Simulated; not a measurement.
Total energies of GaMe2(CCH) (C4H7Ga) from the program at PBE-D4/def2-TZVP, gas phase (1 Eh = 27.2114 eV = 2625.5 kJ/mol). The reference geometry is relaxed at PBE0-D4/def2-SVP.

```tsv
state	geometry	energy (Eh)
charge 0 singlet	reference	-2080.98724
charge 1 doublet	reference	-2080.65658
free Ga atom (doublet)	–	-1924.51515
free C atom (triplet)	–	-37.79597
free H atom (doublet)	–	-0.49962
```

Question: Work out the vertical ionisation energy to the doublet.

Answer: E(charge 1 doublet) − E(charge 0 singlet) = -2080.65658 − (-2080.98724) = 0.33066 Eh = 9.00 eV. For comparison, −ε of the highest occupied level is 6.28 eV at this level, 2.72 eV less.

Question: What is the binding energy per atom against free atoms?

Answer: Atoms: 1 × (-1924.51515) + 4 × (-37.79597) + 7 × (-0.49962) = -2079.19637 Eh. Binding: -2079.19637 − (-2080.98724) = 1.79087 Eh = 48.73 eV, or 4.06 eV for each of 12 atoms (no zero-point energy, no counterpoise term).

Of two timed runs behind this (PBE-D4/def2-TZVP single point; inputs of 12 atoms), the shorter took 2.1 s of wall time and the longer 4 s, on 4 threads of Intel Xeon Platinum 8259CL. The hosts were shared, so the times are rough. The program was a development build.
